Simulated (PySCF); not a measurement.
Ligand exchange on a metal centre used in film growth or etching (Hf CH3-Br). Isolated molecules, 0 K electronic values unless said otherwise. One relaxed conformer stands for each flexible species; it need not be the lowest.

The HOMO from two functionals at the same geometries (r2SCAN-D4/def2-SVP), both in PySCF: PBE-D3(BJ)/def2-TZVP and TPSSh-D3(BJ)/def2-TZVP. 

```tsv
species	PBE-D3(BJ)/def2-TZVP (eV)	TPSSh-D3(BJ)/def2-TZVP (eV)
0 of 4 CH3 replaced by Br	-6.07	-6.69
1 of 4 CH3 replaced by Br	-6.47	-7.09
2 of 4 CH3 replaced by Br ([Hf(CH3)2(Br)2])	-6.82	-7.45
3 of 4 CH3 replaced by Br ([Hf(CH3)(Br)3])	-7.25	-7.88
4 of 4 CH3 replaced by Br ([Hf(Br)4])	-7.65	-8.27
```

Over these rows, drawn at random from the members with no instability flagged (it was tested for open shells, ions and some series alone), PBE minus TPSSh-D3(BJ): mean +0.62 eV, from +0.61 eV to +0.63 eV.
